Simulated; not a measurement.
Question: Neutral dubnium, 105 electrons, occupied as [Rn] 5f14 6d3 7s2. Method: scalar-relativistic Kohn-Sham, PBEsol, spin-unpolarised, spherical densities, point nucleus; hard spherical wall at 6 bohr; computed with a radial shooting solver on a logarithmic mesh with Libxc functionals. Some entries of the table are withheld. Estimate them.

orbital  occ.  eigenvalue (hartree)  <r^2> (bohr^2)
1s          2             -5965.299             (1)
2s          2             -1177.277        0.002558
2p          6             -918.5036        0.002516
3s          2             -309.2737         0.01652
3p          6             -239.6076         0.01901
3d         10             -192.2115         0.01607
4s          2             -84.74865         0.07436
4p          6             -62.18304         0.09131
4d         10             -44.12374         0.09848
4f         14             -26.45849         0.09109
5s          2             -20.27768          0.2956
5p          6                   (2)          0.3900
5d         10              -6.58472          0.5166
6s          2              -3.03612           1.369
6p          6              -1.29178           2.265
5f         14              -0.79303          0.9712
7s          2              -0.18364           9.286
6d          3              -0.05083           6.545
7p          0               0.07824           13.06
6f          0                   (3)           14.96
7d          0               0.44580           14.64

Answer: 
(1) 1s <r^2> (bohr^2): 0.0001741
(2) 5p eigenvalue (hartree): -12.93201
(3) 6f eigenvalue (hartree): 0.44332

The calculation behind this needed 0.22 s of wall time on one thread (processor not recorded).
